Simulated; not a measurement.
C4H10N, charge -1, singlet, geometry from GFN2-xTB (a state made from the parent by changing its charge) (a gas-phase anion, which may not be bound at this level). Base run: BLYP/STO-3G.

The input:
Input:
```yaml
crystal:
  periodic: [false, false, false]
  atoms:
    - {symbol: C, position_ang: [0.15440804, 1.18134810, -0.96239421]}
    - {symbol: C, position_ang: [0.06778633, 0.03155092, 0.15198569]}
    - {symbol: C, position_ang: [0.56023097, -1.27711939, -0.63303642]}
    - {symbol: C, position_ang: [-1.43442923, -0.17806727, 0.43828225]}
    - {symbol: N, position_ang: [0.71118369, 0.29712686, 1.34158682]}
    - {symbol: H, position_ang: [-0.42593634, 0.94049952, -1.85776302]}
    - {symbol: H, position_ang: [-0.21990730, 2.11265907, -0.53884290]}
    - {symbol: H, position_ang: [1.19501760, 1.33253437, -1.25114456]}
    - {symbol: H, position_ang: [0.48167996, -2.13754304, 0.03055132]}
    - {symbol: H, position_ang: [-0.02804130, -1.46994095, -1.53483936]}
    - {symbol: H, position_ang: [1.60655609, -1.16055783, -0.91714815]}
    - {symbol: H, position_ang: [-1.55664959, -1.00502235, 1.13476618]}
    - {symbol: H, position_ang: [-1.84095740, 0.71730888, 0.90402763]}
    - {symbol: H, position_ang: [-1.99577242, -0.39299557, -0.47436745]}
    - {symbol: H, position_ang: [1.71774819, 0.43689573, 1.14462862]}
basis:
  gaussian:
    orbitals: STO-3G
hamiltonian:
  xc: blyp
total_charge: -1
```

Each row names what was changed in the base input (with any setting that the change needs).

```
change                                        ΔE vs base (eV)
--------------------------------------------  ---------------
base                                                     0.00
occupation = up:A':15 A'':6 down:A':15 A'':6            19.20
symmetry_tolerance_ang = 0.01                            0.00
occupation = up:A':14 A'':7 down:A':14 A'':7             0.00
occupation = up:A':13 A'':8 down:A':13 A'':8            24.43
```

A gas-phase anion may not be bound at this level; its values then depend on the basis.
